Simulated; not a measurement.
Total energies of `C[Si](C)(C)C#Cc1ccc(-c2ccc(-c3ccc(-c4ccc(C#C[Si](C)(C)C)o4)o3)o2)o1` from the program at PBE0-D4/def2-TZVP, gas phase (1 Eh = 27.2114 eV = 2625.5 kJ/mol). The reference geometry is relaxed at PBE-D4/def2-SVP.

```json
{"state": "charge 0 singlet", "geometry": "reference", "energy (Eh)": "-1885.02636"}
{"state": "charge 1 doublet", "geometry": "reference", "energy (Eh)": "-1884.79739"}
{"state": "charge -1 doublet", "geometry": "reference", "energy (Eh)": "-1885.06652"}
{"state": "free C atom (triplet)", "geometry": "–", "energy (Eh)": "-37.80537"}
{"state": "free Si atom (triplet)", "geometry": "–", "energy (Eh)": "-289.24943"}
{"state": "free O atom (triplet)", "geometry": "–", "energy (Eh)": "-75.01860"}
{"state": "free H atom (doublet)", "geometry": "–", "energy (Eh)": "-0.50104"}
```

Single mean-field runs in def2-TZVP are fitted with def2-universal-jkfit.

Q: Work out the vertical ionisation energy to the doublet.

A: E(charge 1 doublet) − E(charge 0 singlet) = -1884.79739 − (-1885.02636) = 0.22897 Eh = 6.23 eV. For comparison, −ε of the highest occupied level is 5.19 eV at this level, 1.04 eV less.

Q: Work out the vertical electron affinity, to the doublet.

A: E(charge 0 singlet) − E(charge -1 doublet) = -1885.02636 − (-1885.06652) = 0.04016 Eh = 1.09 eV. The basis lacks diffuse functions, which makes affinities too small.

Q: Give the fundamental gap IE − EA, the Mulliken electronegativity (IE + EA)/2 and the hardness (IE − EA)/2.

A: From the values in Eh: IE − EA = 0.22897 − 0.04016 = 0.18881 Eh = 5.14 eV; (IE + EA)/2 = 3.66 eV; (IE − EA)/2 = 2.57 eV. The HOMO–LUMO gap of the same run is 3.16 eV, 1.98 eV smaller than the fundamental gap.

Q: What is the binding energy per atom against free atoms?

A: Atoms: 26 × (-37.80537) + 2 × (-289.24943) + 4 × (-75.01860) + 26 × (-0.50104) = -1874.53992 Eh. Binding: -1874.53992 − (-1885.02636) = 10.48644 Eh = 285.35 eV, or 4.92 eV for each of 58 atoms (no zero-point energy, no counterpoise term).

Run times: 3 timed runs behind this (PBE0-D4/def2-TZVP single point; inputs of 58 atoms) took 12 to 34 s of wall time each, on one NVIDIA H100 GPU, with 2 threads of AMD EPYC 7R13. Launch command: `dft run in.yaml --threads 2 --pin off --events-out ev --progress --plain --max-ram 32768MiB --backend cuda --devices 0, --max-vram 18GiB`. The hosts and some GPUs were shared, so the times are rough. The program was a development build.
